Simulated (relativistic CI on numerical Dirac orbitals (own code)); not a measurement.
## Radial parameters of Rf⁴⁰⁺

These numbers are calculated, not measured: Dirac-Coulomb-Breit CI, KLI orbitals optimised for each configuration, model QED, unscaled Slater integrals (own radial code, finite nucleus).

Slater integrals F^k, G^k are unscaled and averaged over j, outside the closed core [Kr] 4d10; ζ comes from projecting the Hamiltonian with its Breit term on Σ l·s of the shell.

- 4f¹⁴5s²5p²: F^2(5p,5p) = 195770, ζ(5p) = 877720 cm⁻¹; <r>(5p) = 0.5296, <r^2>(5p) = 0.3146 (bohr units).
- 4f¹⁴5s5p³: F^2(5p,5p) = 195810, G^1(5s,5p) = 247300, ζ(5p) = 875320 cm⁻¹; <r>(5s) = 0.4874, <r^2>(5s) = 0.2652, <r>(5p) = 0.5294, <r^2>(5p) = 0.3144 (bohr units).
- 4f¹⁴5s²5p5d: ζ(5p) = 878970, F^2(5p,5d) = 186380, G^1(5p,5d) = 230470, G^3(5p,5d) = 147670, ζ(5d) = 92745 cm⁻¹; <r>(5p) = 0.5296, <r^2>(5p) = 0.3146, <r>(5d) = 0.5678, <r^2>(5d) = 0.363 (bohr units).

Averages of the first 10 configurations, taken without configuration mixing, which lowers the lowest level and can move excited configurations by several eV; other configurations of the list can lie among them:

```json
{"Configuration": "4f¹⁴5s²5p²", "Parity": "even", "States": "15", "Average energy above the lowest level (eV)": "217.0"}
{"Configuration": "4f¹⁴5s5p³", "Parity": "odd", "States": "40", "Average energy above the lowest level (eV)": "420.8"}
{"Configuration": "4f¹⁴5s²5p5d", "Parity": "odd", "States": "60", "Average energy above the lowest level (eV)": "436.2"}
{"Configuration": "4f¹⁴5p⁴", "Parity": "even", "States": "15", "Average energy above the lowest level (eV)": "633.3"}
{"Configuration": "4f¹⁴5s²5d²", "Parity": "even", "States": "45", "Average energy above the lowest level (eV)": "658.1"}
{"Configuration": "4f¹⁴5s²5p5f", "Parity": "even", "States": "84", "Average energy above the lowest level (eV)": "630.1"}
{"Configuration": "4f¹⁴5s5p²5d", "Parity": "even", "States": "300", "Average energy above the lowest level (eV)": "636.5"}
{"Configuration": "4f¹⁴5s²5p5g", "Parity": "odd", "States": "108", "Average energy above the lowest level (eV)": "801.4"}
{"Configuration": "4f¹⁴5s5p²5f", "Parity": "odd", "States": "420", "Average energy above the lowest level (eV)": "830.8"}
{"Configuration": "4f¹⁴5s²5f²", "Parity": "even", "States": "91", "Average energy above the lowest level (eV)": "1043.7"}
```

The run behind this took 1.5 s of wall time on one thread (processor not recorded).
